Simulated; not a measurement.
Relaxation of GeHCl3 (multiplicity 1). Method: PBE/def2-TZVP, unrestricted as run.

Input:
```yaml
crystal:
  periodic: [false, false, false]
  atoms:
    - { symbol: Ge, position_ang: [-0.0234, -0.0195, 0.12] }
    - { symbol: Cl, position_ang: [-0.1893, 1.9959, -0.5787] }
    - { symbol: Cl, position_ang: [1.8406, -0.7968, -0.4665] }
    - { symbol: Cl, position_ang: [-1.5458, -1.1577, -0.7305] }
    - { symbol: H, position_ang: [-0.0821, -0.022, 1.6557] }
basis:
  gaussian: { orbitals: def2-TZVP }
hamiltonian:
  xc: pbe
magnetization:
  spin_polarized: true
  initial_magnetization: 0
relax:
  f_tol: 0.004
  max_steps: 150
  escape_saddle: false
```

Output:

```
[...]
integrals: 0.11 GiB planned
1170 factors; their error is unknown
mean field: 0.76 GiB planned
mean field evaluation 1: about -94081.9509 eV, gradient 2.2e1 eV
mean field evaluation 2: about -94081.0646 eV, gradient 3.2e1 eV
mean field evaluation 4: about -94083.2534 eV, gradient 1.3e0 eV
mean field evaluation 8: about -94083.2487 eV, gradient 2.2e-2 eV
mean field -94083.24873829 eV, -3457.4956192157 hartree, gradient 2.4e-5 eV, S^2 0.000000; 0 other end points of the search recorded, 0 dependent functions left out
the calculation of the forces begins
reference -94083.24877592 eV, -3457.4956205986 hartree; 42, 42 occupied and 123, 123 virtual orbitals, 1170 factors
relax step   1: F+E_penalty+E_count = -94083.24873829 eV  Δ(F+E_penalty+E_count) = +0.000e0 eV  max|allowed force component| = 9.046e-1 eV/Å  Δτ_max = 0.0000 Å  (27 SCF iters, accepted)
these checks for a lower state are left out or cut short: starts, cluster_reference, orbital_swaps, neighbouring_geometries, increment
integrals: 0.11 GiB planned
1170 factors; their error is unknown
mean field: 0.76 GiB planned
mean field evaluation 16: about -94083.2989 eV, gradient 3.1e0 eV
mean field -94083.31159770 eV, -3457.4979292563 hartree, gradient 4.2e-5 eV, S^2 0.000000; 0 other end points of the search recorded, 0 dependent functions left out
the calculation of the forces begins
reference -94083.31163562 eV, -3457.4979306500 hartree; 42, 42 occupied and 123, 123 virtual orbitals, 1170 factors
relax step   2: F+E_penalty+E_count = -94083.31159770 eV  Δ(F+E_penalty+E_count) = -6.286e-2 eV  max|allowed force component| = 1.200e-1 eV/Å  Δτ_max = 0.0560 Å  (26 SCF iters, accepted)
these checks for a lower state are left out or cut short: starts, cluster_reference, orbital_swaps, neighbouring_geometries, increment
integrals: 0.11 GiB planned
1170 factors; their error is unknown
mean field: 0.76 GiB planned
mean field -94083.31223362 eV, -3457.4979526259 hartree, gradient 3.9e-5 eV, S^2 0.000000; 0 other end points of the search recorded, 0 dependent functions left out
the calculation of the forces begins
reference -94083.31227154 eV, -3457.4979540197 hartree; 42, 42 occupied and 123, 123 virtual orbitals, 1170 factors
relax step   3: F+E_penalty+E_count = -94083.31223362 eV  Δ(F+E_penalty+E_count) = -6.359e-4 eV  max|allowed force component| = 2.770e-2 eV/Å  Δτ_max = 0.0110 Å  (27 SCF iters, accepted)
these checks for a lower state are left out or cut short: starts, cluster_reference, orbital_swaps, neighbouring_geometries, increment
integrals: 0.11 GiB planned
1170 factors; their error is unknown
mean field: 0.76 GiB planned
mean field -94083.31227963 eV, -3457.4979543167 hartree, gradient 6.8e-5 eV, S^2 0.000000; 0 other end points of the search recorded, 0 dependent functions left out
the calculation of the forces begins
reference -94083.31231755 eV, -3457.4979557103 hartree; 42, 42 occupied and 123, 123 virtual orbitals, 1170 factors
relax step   4: F+E_penalty+E_count = -94083.31227963 eV  Δ(F+E_penalty+E_count) = -4.601e-5 eV  max|allowed force component| = 1.404e-2 eV/Å  Δτ_max = 0.0028 Å  (22 SCF iters, accepted)
these checks for a lower state are left out or cut short: starts, cluster_reference, orbital_swaps, neighbouring_geometries, increment
integrals: 0.11 GiB planned
1170 factors; their error is unknown
mean field: 0.76 GiB planned
mean field evaluation 32: about -94083.3123 eV, gradient 1.8e-5 eV
mean field -94083.31228661 eV, -3457.4979545732 hartree, gradient 2.6e-5 eV, S^2 0.000000; 0 other end points of the search recorded, 0 dependent functions left out
the calculation of the forces begins
reference -94083.31232453 eV, -3457.4979559668 hartree; 42, 42 occupied and 123, 123 virtual orbitals, 1170 factors
relax step   5: F+E_penalty+E_count = -94083.31228661 eV  Δ(F+E_penalty+E_count) = -6.980e-6 eV  max|allowed force component| = 6.474e-4 eV/Å  Δτ_max = 0.0011 Å  (20 SCF iters, accepted)
integrals: 0.11 GiB planned
1170 factors; their error is unknown
mean field: 0.76 GiB planned
mean field -94083.31228661 eV, -3457.4979545732 hartree, gradient 2.6e-5 eV, S^2 0.000000; 1 other end points of the search recorded, 0 dependent functions left out
the calculation of the forces begins
reference -94083.31232453 eV, -3457.4979559668 hartree; 42, 42 occupied and 123, 123 virtual orbitals, 1170 factors
Total energy: -94083.31232453 eV, -3457.4979559668 hartree
Atom 0 at    -0.009345    -0.002248     0.139121 Å, force     0.000094     0.000067    -0.000647 eV/Å
Atom 1 at    -0.180378     2.013128    -0.587183 Å, force    -0.000004    -0.000259     0.000433 eV/Å
Atom 2 at     1.882342    -0.802268    -0.493309 Å, force    -0.000289     0.000072     0.000394 eV/Å
Atom 3 at    -1.580235    -1.182115    -0.731896 Å, force     0.000162     0.000095     0.000402 eV/Å
Atom 4 at    -0.112383    -0.026597     1.673266 Å, force     0.000036     0.000025    -0.000582 eV/Å
Dipole moment:    -0.019481    -0.004637     0.289983 e Å
```

Vibrations at the relaxed geometry, end of the output:

```
1170 factors; their error is unknown
mean field: 0.76 GiB planned
mean field evaluation 192: about -94083.3122 eV, gradient 1.4e-5 eV
mean field -94083.31223226 eV, -3457.4979525760 hartree, gradient 1.0e-6 eV, S^2 0.000000; 0 other end points of the search recorded, 0 dependent functions left out
the calculation of the forces begins
reference -94083.31227017 eV, -3457.4979539691 hartree; 42, 42 occupied and 123, 123 virtual orbitals, 1170 factors
Total energy: -94083.31232035 eV, -3457.4979558134 hartree
Atom 0 at    -0.009345    -0.002248     0.139121 Å, force     0.000110     0.000061    -0.000564 eV/Å
Atom 1 at    -0.180378     2.013128    -0.587183 Å, force    -0.000008    -0.000275     0.000402 eV/Å
Atom 2 at     1.882342    -0.802268    -0.493309 Å, force    -0.000282     0.000085     0.000373 eV/Å
Atom 3 at    -1.580235    -1.182115    -0.731896 Å, force     0.000144     0.000106     0.000370 eV/Å
Atom 4 at    -0.112383    -0.026597     1.673266 Å, force     0.000036     0.000023    -0.000581 eV/Å
Dipole moment:    -0.019480    -0.004638     0.289982 e Å
Vibrations: 134.63 134.66 171.13 396.79 428.07 428.08 670.02 670.04 2125.93 cm⁻¹, zero-point energy 0.319840 eV
```

Outcome: the intended bonds are there, in a shape that is tetrahedral; minimum. No other multiplicity that converged ends lower. <S²> = 0.00. Bonds are judged by distance (1.2 times the sum of covalent radii, 1.32 for bridging hydrogen, 1.5 where pieces are held stiffly; atoms across a flat four-ring of two O, N, S or halogen bridges, and doubly bridged s-block atoms, are not joined).
